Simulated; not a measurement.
A set of 12 reactions (substitution), with CCSD(T)/CBS values in kJ/mol:

```csv
reaction,ΔE
`C[O][Mo](=[O])([OH])([Cl])[Cl]` + `C[O][Ga]([OH])[SH]` → `C[O][Ga]([SH])[O]C` + `[O]=[Mo]([OH])([OH])([Cl])[Cl]`,34.3
`N=C(O)CS` + `FCS` → `FCSCS` + `N=CO`,19.7
`C=CC=C(F)F` + `N[SiH2][AlH2]` → `C=CN[SiH2][AlH2]` + `C=C(F)F`,-28.9
`OCCOCCO` + CH₃OH → `COCO` + `COCCO`,7.9
`C=CC(=C)N` + CH₃NH₂ → `C=C(N)NC` + `C=C`,21.6
`COC(C)=N` + `[NH2][Sc]([OH])[OH]` → `C[O][Sc]([NH2])[OH]` + `COC=N`,75.3
`CC[Te]C` + `NC(N)=O` → `CNC(N)=O` + `CC[TeH]`,38.1
`BrC(Br)I` + H–F → `FC(Br)Br` + HI,30.2
`CC[Si]CC` + `N=C(O)CO` → `COCC(=N)O` + `CC[Si]C`,21.4
`CC1=[C]([AlH2])C1` + H–F → `CC1=C(F)C1` + `[AlH3]`,151.4
`C[CH](S)[SbH2]` + `NB(F)[SiH2]Cl` → `CNB(F)[SiH2]Cl` + `S[CH2][SbH2]`,34.4
`CCC(CC)CC` + `O[Si](O)(O)S` → `CCS[Si](O)(O)O` + `CCCCC`,7.7
```

Computed with an electronic-structure code on PBE0-D4/def2-TZVP structures; ΔE is electronic, products minus reactants. CCSD(T)/CBS adds triple-zeta CCSD(T) − MP2 to the extrapolated MP2 energy (def2 sets, frozen cores). This one scheme is used for every species. DFT in def2-TZVPP. def2 core potentials past Kr. For Br, Ga, I, Mo, Sb, Sc, Te outer-core shells are correlated without core-valence functions, which leaves a few kJ/mol of doubt a bond. Scalar relativity is left out up to krypton. One conformer a species, not always the lowest.

Question: Give the mean, mean absolute and largest difference (level minus CCSD(T)/CBS, kJ/mol) for: PBE-D4, r2SCAN-D4, PBE0-D4, ωB97X-V, ωB97M-V, PBE, HF/def2-TZVPP, MP2/def2-TZVPP, SCS-MP2/def2-TZVPP, CCSD(T)/def2-TZVPP, MP2/def2-QZVPP, SCS-MP2/def2-QZVPP, HF/CBS(def2), CCSD/CBS(def2). (Estimate.)

Answer: The calculation gave: 
```tsv
level	mean	mean absolute	largest
PBE-D4	-8.2	8.2	-22.3
r2SCAN-D4	-7.6	7.6	-30.5
PBE0-D4	-6.4	6.5	-20.8
ωB97X-V	-8.4	8.8	-28.9
ωB97M-V	-6.7	7.0	-25.3
PBE	-9.4	9.4	-28.5
HF/def2-TZVPP	-9.2	14.7	-44.9
MP2/def2-TZVPP	2.2	3.4	7.6
SCS-MP2/def2-TZVPP	-1.0	2.0	-4.2
CCSD(T)/def2-TZVPP	-2.7	3.8	-12.9
MP2/def2-QZVPP	3.9	4.7	15.3
SCS-MP2/def2-QZVPP	0.6	1.5	5.6
HF/CBS(def2)	-9.0	14.6	-43.7
CCSD/CBS(def2)	-0.5	2.0	6.4
```

The largest T1 diagnostic in the set is 0.024, for `[O]=[Mo]([OH])([OH])([Cl])[Cl]` (customary mark 0.02).

CCSD(T)/CBS is a level of theory with its own doubt, and the functionals carry their triple-zeta basis error, so these figures describe this set and don't rank the functionals.

Wall-clock times of runs on species here (2 to 23 atoms): PBE-D4/def2-TZVPP single point (47 runs), 0.2 to 12 s each on 2 to 4 threads, plus one NVIDIA H100 GPU for 8 of the runs; B97M-V/def2-TZVPP single point (30 runs), 0.45 to 13 s each on 2 to 4 threads, plus one NVIDIA H100 GPU for 4 of the runs; MP2/def2-QZVPP single point (40 runs), 4.8 to 46 s each on 2 to 4 threads, plus one NVIDIA H100 GPU for 11 of the runs; PBE0-D4/def2-TZVP vibrational analysis (28 runs), 1.2 s to 4.3 min each on 2 to 4 threads, plus one NVIDIA H100 GPU for 2 of the runs. They ran on various AMD EPYC, Arm Neoverse and Intel Xeon processors (where recorded). Some hosts and some GPUs were shared with other jobs. The program was a development build.
